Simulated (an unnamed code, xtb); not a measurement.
One start, two levels: C3H9Al (intended: SMILES C[CH2][AlH][CH3]), bond Al3-H10 stretched by 0.5 A.

```xyz
13

C     -0.8034    -1.3595     0.9632
C      0.0403    -0.1481     1.3347
Al     1.0288     0.5643    -0.2514
C      0.0159     1.1803    -1.8500
H     -0.1574    -2.1750     0.5739
H     -1.3374    -1.7293     1.8637
H     -1.5551    -1.0846     0.1929
H      0.7775    -0.4316     2.1151
H     -0.6156     0.6546     1.7326
H      3.1235     0.6462    -0.2360
H      0.2388     2.2504    -2.0392
H     -1.0712     1.0547    -1.6677
H      0.3154     0.5776    -2.7317
```
Charge 0, spin multiplicity 1.

With GFN2-xTB (xtb) the first stationary point (minimum) lies 19.3 kcal/mol below the start; the intended bonds are there; point group C1.

Problem. What does PBE0/def2-TZVP, restricted in the unnamed code give from the same start?

Solution. The same connectivity: the first stationary point (minimum) lies 23.0 kcal/mol below the start; the intended bonds are there; point group C1, very nearly Cs.
Bond lengths (Å): C1–C2 1.528, C1–H5 1.094, C1–H6 1.095, C1–H7 1.094, C2–Al3 1.964, C2–H8 1.099, C2–H9 1.099, Al3–C4 1.956, Al3–H10 1.596, C4–H11 1.095, C4–H12 1.093, C4–H13 1.096; angles (°): C2–C1–H5 111.7, C2–C1–H6 112.3, C2–C1–H7 111.7, H5–C1–H6 107.1, H5–C1–H7 106.6, H6–C1–H7 107.0, C1–C2–Al3 117.6, C1–C2–H8 110.2, C1–C2–H9 110.3, Al3–C2–H8 107.0, Al3–C2–H9 107.1, H8–C2–H9 103.7, C2–Al3–C4 123.2, C2–Al3–H10 118.1 (the first ones only).  Bonds are judged by distance (1.2 times the sum of covalent radii, 1.32 for bridging hydrogen, 1.5 where pieces are held stiffly; atoms across a flat four-ring of two O, N, S or halogen bridges, and doubly bridged s-block atoms, are not joined).
